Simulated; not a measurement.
Reactions of CH₃ClF₂Si (`FC[SiH](F)Cl`).

Calculated with an electronic-structure code (gas phase, PBE0-D4/def2-TZVP geometries, no zero-point term in ΔE). CCSD(T)/CBS is the MP2 limit (def2-TZVPP, def2-QZVPP) plus CCSD(T) − MP2 in def2-TZVPP, frozen cores. This one scheme is used for every species, atoms too. Functionals use def2-TZVPP. Open shells (•) are unrestricted, without spin–orbit coupling. Spin–orbit coupling would lower the free atoms: a little for C, Cl, F, Si. Elements past krypton have def2 core potentials. For I outer-core shells are correlated without core-valence functions, so the limit isn't a true one: a few kJ/mol of doubt a bond, and 10 to 20 or more in all where bonds break to atoms. Each species was taken in one conformer, which may not be the lowest.

| reaction | PBE-D4 (kcal/mol) | PBE0-D4 (kcal/mol) | CCSD(T)/CBS(def2) (kcal/mol) |
| --- | --- | --- | --- |
| `FC[SiH](F)Cl` + `N=C=O` → `O=C=N[SiH](F)Cl` + fluoromethane | -25.1 | -27.2 | -28.6 |
| `FC[SiH](F)Cl` + acetylene → `C#CC[SiH](F)Cl` + H–F | -23.3 | -24.5 | -24.2 |
| `FC[SiH](F)Cl` → difluoromethane + `[SiH]Cl` | 84.0 | 87.6 | 88.9 |
| `FC[SiH](F)Cl` → C• + Cl• + 2 F• + 3 H• + Si• | 715.3 | 700.7 | 705.8 |
| `FC[SiH](F)Cl` + H₂ → `C[SiH](F)Cl` + H–F | -32.1 | -34.4 | -35.8 |
| `FC[SiH](F)Cl` + CH₄ → `C[SiH](Cl)CF` + H–F | 30.9 | 31.0 | 32.2 |
| `FC[SiH](F)Cl` → `FC(F)([SiH3])Cl` | 76.1 | 79.8 | 84.0 |
| `FC[SiH](F)Cl` + HI → `F[SiH](Cl)I` + fluoromethane | -22.8 | -23.5 | -23.8 |

Largest T1 diagnostic: 0.018, for `N=C=O`.

Wall times of runs on species here (2 to 11 atoms): PBE0-D4/def2-TZVPP single point (16 runs), 0.05 to 3.6 s each; CCSD(T)/def2-TZVPP single point (16 runs), 0.1 s to 1.7 min each; PBE0-D4/def2-TZVP relaxation (16 runs), 0.15 to 82 s each; MP2/def2-QZVPP single point (7 runs), 11 to 24 s each. They ran on 2 to 4 threads of various AMD EPYC, Arm Neoverse and Intel Xeon processors (where recorded). Some hosts were shared with other jobs. The program was a development build.
